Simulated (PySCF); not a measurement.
# Simulated characterisation data

[PySCF 2.14: PBE0/pcSseg-1 with gauge-including orbitals; GFN2-xTB structure; gas phase; equivalent nuclei averaged; single conformer; no relativistic terms]

Scale: TMS for 1H, 13C (reference shieldings calculated alike). Splittings of carbon signals by F and P are missing where no couplings were computed. Where no couplings were computed, multiplicities follow the n + 1 count of equivalent neighbours, and m marks all less simple cases (inequivalent or close neighbours, rings, F or P nearby). Shifts are as computed. Against solution values, carbons near 30 ppm lie about +3 ppm off and those near 130 ppm about +5 ppm. Of 1211 compounds with measured shifts, 218 miss one by over three times the rms of a fit or turn the order of signals round; such compounds aren't used in these exercises.

Compound 1 (C11H12). 1H NMR (400 MHz, computed): δ 6.32 (m, 1H), 6.21 (m, 1H), 6.12 (m, 1H), 6.05 (m, 1H), 5.83 (m, 1H), 2.86 (sept, 1H), 1.37 (d, 6H). 13C{1H} NMR (computed): δ 136.2, 129.1, 126.4, 125.8, 119.0, 108.2, 99.9, 86.5, 25.7, 25.0. Structure: `InChI=1S/C11H12/c1-4-5-6-7-8-9-10-11(2)3/h4,7-8,11H,1H2,2-3H3/b8-7-`.

Compound 2 (C6H3FO). 1H NMR (400 MHz, computed): δ 3.37 (m, 2H), 2.78 (s, 1H). 13C{1H} NMR (computed): δ 193.7, 181.5, 116.5, 92.9, 73.3, 52.0. Structure: SMILES C#CC1=C(F)CC1=O.

Of two timed runs behind this (PBE0/pcSseg-1 NMR shielding; inputs of 11 to 23 atoms), the shorter took 14 s of wall time and the longer 62 s, on one thread of Arm Neoverse V2 (where recorded). Some hosts were shared, so the times are rough.
